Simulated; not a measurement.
Results of a calculation; reference values are marked as such.
Species: the lutetium ion Lu3+. Configuration: [Kr] 4d10 4f14 5s2 5p5.75 6p0.25 (fractional occupations, a model configuration). Level of theory: scalar-relativistic Kohn-Sham, SCAN, spin-unpolarised, spherical densities, finite nucleus; meta-GGA in the generalised Kohn-Sham scheme; Fermi nuclear charge, rms radius 5.37 fm (a radial shooting solver on a logarithmic mesh with Libxc functionals).

Unscreened Slater integrals over Kohn-Sham orbitals (cm^-1).

F0(6p,6p): 56299
F2(6p,6p): 30958
F0(6p,4f): 74437
F2(6p,4f): 9912.9
G2(6p,4f): 2748.3
G4(6p,4f): 2484.0
F0(6p,5p): 70605
F2(6p,5p): 18166
G0(6p,5p): 3681.0
G2(6p,5p): 5015.6
F0(6p,5s): 71815
G1(6p,5s): 6162.2
F0(4f,4f): 287750
F2(4f,4f): 135110
F4(4f,4f): 84444
F6(4f,4f): 60661
F0(4f,5p): 175300
F2(4f,5p): 58336
G2(4f,5p): 29656
G4(4f,5p): 22928
F0(4f,5s): 198570
G3(4f,5s): 35645
F0(5p,5p): 145170
F2(5p,5p): 78268
F0(5p,5s): 155820
G1(5p,5s): 103720
F0(5s,5s): 169970

Derived for the open shells (J is the average intra-shell exchange parameter used in DFT+U). 5p: J = F2/5 = 15650 cm^-1. 6p: J = F2/5 = 6192 cm^-1.

Run time: the calculation behind this took 0.15 s of wall time on one thread of Arm Neoverse V2. The host was shared, so the time is rough.
